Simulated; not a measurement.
```yaml
crystal:
  periodic: [false, false, false]
  atoms:
    - {symbol: F, position_ang: [1.802115, -1.734521, -1.052759]}
    - {symbol: C, position_ang: [0.925315, -0.889845, -0.537254]}
    - {symbol: C, position_ang: [-0.017725, -0.286370, -1.353575]}
    - {symbol: F, position_ang: [-0.040637, -0.555316, -2.647840]}
    - {symbol: C, position_ang: [-0.936610, 0.598858, -0.813460]}
    - {symbol: F, position_ang: [-1.836504, 1.174827, -1.592191]}
    - {symbol: C, position_ang: [-0.912489, 0.880641, 0.542976]}
    - {symbol: F, position_ang: [-1.789423, 1.725340, 1.058190]}
    - {symbol: C, position_ang: [0.030493, 0.277158, 1.359248]}
    - {symbol: F, position_ang: [0.053614, 0.545962, 2.653548]}
    - {symbol: C, position_ang: [0.949436, -0.608106, 0.819125]}
    - {symbol: F, position_ang: [1.849215, -1.183928, 1.598091]}
basis:
  gaussian: {orbitals: def2-TZVPP}
hamiltonian: {xc: {name: wB97M-V}}
scf: {lower_state_search: light}
output: {forces: true}
```

```sh
$ dft run in.yaml --threads 2 --pin off --events-out ev --progress --plain --max-ram 22528MiB --backend cuda --devices 0, --max-vram 18GiB
```

Shortened log:

```
Functional definition: wB97M-V
2016 factors; their error is unknown
395 factors; integrals over basis functions are off by at most 3.3e-6 eV
mean field evaluation 1: about -22522.4246 eV, gradient 4.2e1 eV
mean field evaluation 2: about -22524.0421 eV, gradient 3.1e1 eV
mean field evaluation 4: about -22525.1329 eV, gradient 1.9e0 eV
mean field evaluation 8: about -22525.1544 eV, gradient 2.7e-2 eV
mean field evaluation 16: about -22525.1746 eV, gradient 6.8e-4 eV
mean field -22525.17456453 eV, -827.7848971348 hartree, gradient 5.1e-5 eV, S^2 0.000000; 0 other end points of the search recorded, 0 dependent functions left out
reference -22525.17460147 eV, -827.7848984924 hartree; 45, 45 occupied and 327, 327 virtual orbitals, 2016 factors
Total energy: -22525.17460147 eV, -827.7848984924 hartree
Atom 0 at     1.802115    -1.734521    -1.052759 Å, force     0.230638    -0.222113    -0.134944 eV/Å
Atom 1 at     0.925315    -0.889845    -0.537254 Å, force    -0.246098     0.236792     0.143457 eV/Å
Atom 2 at    -0.017725    -0.286370    -1.353575 Å, force     0.006530     0.075542     0.363699 eV/Å
Atom 3 at    -0.040637    -0.555316    -2.647840 Å, force    -0.006429    -0.070358    -0.340409 eV/Å
Atom 4 at    -0.936610     0.598858    -0.813460 Å, force     0.252676    -0.161273     0.219668 eV/Å
Atom 5 at    -1.836504     1.174827    -1.592191 Å, force    -0.236396     0.150921    -0.205747 eV/Å
Atom 6 at    -0.912489     0.880641     0.542976 Å, force     0.245444    -0.237295    -0.146055 eV/Å
Atom 7 at    -1.789423     1.725340     1.058190 Å, force    -0.230175     0.222159     0.136354 eV/Å
Atom 8 at     0.030493     0.277158     1.359248 Å, force    -0.004871    -0.076314    -0.362722 eV/Å
Atom 9 at     0.053614     0.545962     2.653548 Å, force     0.005576     0.070885     0.340065 eV/Å
Atom 10 at     0.949436    -0.608106     0.819125 Å, force    -0.253817     0.162648    -0.218100 eV/Å
Atom 11 at     1.849215    -1.183928     1.598091 Å, force     0.236921    -0.151595     0.204734 eV/Å
Dipole moment:     0.000002    -0.000001     0.000000 e Å
```

Hardware: 2 threads of an AMD EPYC 7R13 on a shared host and a share of an NVIDIA H100 80 GB. Wall time 7.5 s, peak host memory 1.1 GiB.
